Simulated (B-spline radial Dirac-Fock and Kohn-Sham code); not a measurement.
Form factor and incoherent scattering function of Po⁷⁸⁺

System: Po⁷⁸⁺ in the configuration 1s2 2s2 2p2.

The computed values come from an atomic code on a B-spline grid: Dirac-Fock densities. f₀ is the Fourier transform of the spherical electron density, S the Waller-Hartree incoherent function, and s = sin θ/λ. The electron scattering factor follows from the Mott-Bethe formula f_e = 0.023934 Å⁻¹·(Z − f₀)/s².

| s (Å⁻¹) | f₀ | S | f_e (Å) |
| --- | --- | --- | --- |
| 0 | 6.000 | 0.000 | – |
| 0.04 | 6.000 | 0.000 | 1166.786 |
| 0.05 | 6.000 | 0.000 | 746.744 |
| 0.06 | 6.000 | 0.001 | 518.573 |
| 0.08 | 5.999 | 0.001 | 291.699 |
| 0.1 | 5.999 | 0.002 | 186.688 |
| 0.13 | 5.998 | 0.003 | 110.468 |
| 0.17 | 5.996 | 0.006 | 64.600 |
| 0.22 | 5.994 | 0.009 | 38.574 |
| 0.28 | 5.990 | 0.015 | 23.815 |
| 0.36 | 5.983 | 0.025 | 14.408 |
| 0.46 | 5.972 | 0.041 | 8.826 |
| 0.59 | 5.954 | 0.068 | 5.366 |
| 0.76 | 5.924 | 0.112 | 3.235 |
| 0.98 | 5.875 | 0.184 | 1.947 |
| 1.25 | 5.799 | 0.294 | 1.198 |
| 1.61 | 5.672 | 0.476 | 0.723 |
| 2.07 | 5.473 | 0.754 | 0.439 |
| 2.67 | 5.163 | 1.171 | 0.265 |
| 3.43 | 4.715 | 1.738 | 0.161 |
| 4.4 | 4.110 | 2.436 | 0.099 |
| 5.66 | 3.366 | 3.191 | 0.060 |
| 7.28 | 2.598 | 3.856 | 0.037 |

f₀ starts at the number of electrons, 6, and has fallen to half at s ≈ 6.43 Å⁻¹. The sum of ⟨r²⟩ over the electrons is 0.01793 bohr². For an ion f_e diverges as s goes to zero, because of the net charge.
